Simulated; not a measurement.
Valence configurations of the rutherfordium ion Rf3+ (all share [Rn]). All-electron calculation, scalar-relativistic Kohn-Sham, PBE, spin-polarised, spherical densities, finite nucleus; open shells are filled with parallel spins first (spin-orbit coupling, left out, can overturn this in heavy ions); Fermi nuclear charge, rms radius 5.95 fm (estimated from 0.836 A^(1/3) + 0.57 fm). Program: a radial shooting solver on a logarithmic mesh with Libxc functionals. Energies are relative to 5f14 7s1; eigenvalues in eV for spin up.

valence,E (eV),moment (Bohr magnetons),e(5f),e(6d),e(7p),e(7s)
5f14 7s1,0.000,1,-45.982,-,-,-28.425
5f14 7p1,8.754,1,-47.771,-,-20.683,-
5f14 7s0.5 7p0.5,4.382,1,-46.880,-,-20.144,-28.915
5f12 6d2 7p1,53.710,5,-59.853,-32.582,-21.984,-
5f10 6d4 7p1,111.49,9,-72.098,-36.346,-22.993,-
5f13 7s1 7p1,29.628,3,-55.915,-,-22.189,-31.796
5f14 6d1,1.356,1,-43.999,-25.896,-,-
5f13 7s2,20.977,1,-54.155,-,-,-30.083
5f12 7p3,76.590,5,-67.667,-,-25.174,-
5f8 6d4 7s2 7p1,196.29,11,-89.787,-42.853,-25.055,-37.209

NIST lists [Rn] 5f14 7s1 as the ground configuration; this level of theory agrees among the configurations tried. The energies are those of spherical high-spin densities, not of single terms.

Run times: 10 timed runs behind this needed 0.36 to 0.48 s of wall time each (median 0.45 s), on one thread (processor not recorded).
